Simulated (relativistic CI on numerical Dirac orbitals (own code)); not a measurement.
## No2+: 6p photoemission

Computed with this model: Dirac-Coulomb-Breit CI, separate exchange-only KLI orbitals for each configuration, QED by a radiative potential, valence Slater integrals scaled by 0.8, multiplet model of photoemission in the sudden approximation; configurations [Rn] 5f14 → [Xe] 4f14 5d10 5f14 6s2 6p5; 300 K; Lorentzian 1.12 eV and Gaussian 0.5 eV FWHM. Energies are those of the free ion, without screening or charge transfer. The energies are binding energies and can lie tens of eV above those of solids. S is read from ⟨S²⟩ = S(S + 1).

free ion: ground-state S = 0.00, centroid 47.80 eV. Peaks (eV, height): 41.8 (100), 59.8 (50).

Strongest unbroadened transitions for free ion:

| Energy (eV) | Relative strength |
| --- | --- |
| 41.83 | 100.0 |
| 59.74 | 50.0 |
